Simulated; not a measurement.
Consider the redistribution: `[OH][GaH][F]` + `C=[C]([GaH2])[InH2]` → `C=[C]([GaH2])[GaH][F]` + `[OH][InH2]`.

Computed with an electronic-structure code on PBE0-D4/def2-TZVP structures; ΔE is electronic, products minus reactants. CBS: MP2 limit from def2 TZ/QZ plus the TZ coupled-cluster correction, frozen cores. Functionals use def2-TZVPP. B3LYP here is the variant with VWN-RPA as its local correlation; programs differ in this. HSE06 is defined as in plane-wave codes. def2 core potentials past Kr. For Ga, In outer-core shells are correlated without core-valence functions, which leaves a few kJ/mol of doubt a bond. Scalar relativity is left out up to krypton. One conformer a species, not always the lowest.

| level | ΔE (kJ/mol) | difference from CCSD(T)/CBS |
| --- | --- | --- |
| r2SCAN-D4 | -1.9 | -0.3 |
| B3LYP-D4 | -3.6 | -2.0 |
| r2SCANh-D4 | -0.4 | 1.2 |
| CAM-B3LYP-D4 | -2.5 | -0.9 |
| B2PLYP | 1.4 | 3.0 |
| PBE-QIDH | 5.8 | 7.4 |
| BLYP | -6.5 | -4.9 |
| r2SCANh | -0.2 | 1.4 |
| HSE06 | 0.7 | 2.3 |
| RPA@PBE/def2-TZVPP | 4.6 | 6.2 |
| HF/def2-SVP | 9.6 | 11.2 |
| MP2/def2-TZVPP | 10.2 | 11.8 |
| CCSD/def2-TZVPP | 7.2 | 8.8 |
| HF/CBS(def2) | 7.7 | 9.3 |
| MP2/CBS(def2) | 1.7 | 3.3 |
| CCSD/CBS(def2) | -1.3 | 0.3 |
| CCSD(T)/CBS | -1.6 | 0 |

Largest T1 diagnostic among the species: 0.017.

From BLYP to BHLYP (50 % exact exchange), in def2-TZVPP and without D4, ΔE moves by +7.6 kJ/mol. At CCSD(T), def2-SVP lies +13.0 kJ/mol from the extrapolated value and def2-TZVPP +8.5 kJ/mol.

CCSD(T)/CBS has its own doubt, a few kJ/mol and more with outer-core shells, so smaller differences from it don't rank the levels.

Wall times of runs on species here (5 to 10 atoms): CCSD(T)/def2-SVP single point (4 runs), 0.96 to 19 s each on 2 threads, plus one NVIDIA H100 GPU for one of the runs; PBE0-D4/def2-TZVP vibrational analysis (4 runs), 24 s to 6.4 min each on 2 threads, plus one NVIDIA H100 GPU for one of the runs. They ran on AMD EPYC 7R13 or Arm Neoverse V1 (where recorded). Some hosts and some GPUs were shared, and the program was a development build.
